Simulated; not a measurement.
U LXXVI, 17 electrons, occupied as [Ne] 3s2 3p5.

All-electron calculation, scalar-relativistic Kohn-Sham, SCAN, spin-polarised, spherical densities, finite nucleus; open shells are filled with parallel spins first (spin-orbit coupling, left out, can overturn this in heavy ions); meta-GGA in the generalised Kohn-Sham scheme; Fermi nuclear charge, rms radius 5.8571 fm. Program: a radial shooting solver on a logarithmic mesh with Libxc functionals.

Energy parts (eV):
part                       energy
total                  -569108.59
kinetic                 696956.01
electron-nucleus      -1309422.82
Hartree                  49602.15
exchange-correlation     -6243.94

Orbitals (lengths in bohr, moments of r in powers of bohr):
\begin{tabular}{lrrrr}
orbital & occ. & eigenvalue (eV) & <r> & <r^2> \\ \hline
1s up & 1 & -122717.2 & 0.01365 & 0.0002618 \\
1s down & 1 & -122712.2 & 0.01365 & 0.0002618 \\
2s up & 1 & -28198.49 & 0.05683 & 0.003840 \\
2s down & 1 & -28195.14 & 0.05683 & 0.003840 \\
2p up & 3 & -24551.37 & 0.05280 & 0.003409 \\
2p down & 3 & -24546.09 & 0.05280 & 0.003409 \\
3s up & 1 & -11155.00 & 0.1394 & 0.02219 \\
3s down & 1 & -11138.33 & 0.1394 & 0.02221 \\
3p up & 3 & -10101.92 & 0.1408 & 0.02294 \\
3p down & 2 & -10085.40 & 0.1408 & 0.02296 \\
\end{tabular}

The highest occupied level is 3p down at -10085.4 eV. Spin moment in Bohr magnetons: 1. Summed over all electrons, <r^2> = 0.1878 bohr^2, which gives a Langevin (diamagnetic) susceptibility term of -0.149 x 10^-6 cm^3/mol. The density falls to 0.001 e/bohr^3 at r = 0.46 bohr. For comparison, the ionisation energy in NIST's Atomic Spectra Database is 9870 eV (theoretical). In exact Kohn-Sham theory the highest level is minus the ionisation energy; the functional's error, spin-orbit coupling or QED terms that a run lacks, the filling of open shells and the uncertainty of a tabulated value can all part the two. The spin density at the nucleus is 129.8 e/bohr^3 (1s -105.9, 2s 124.0, 3s 111.7).

The run behind this took 0.15 s of wall time on one thread (processor not recorded).
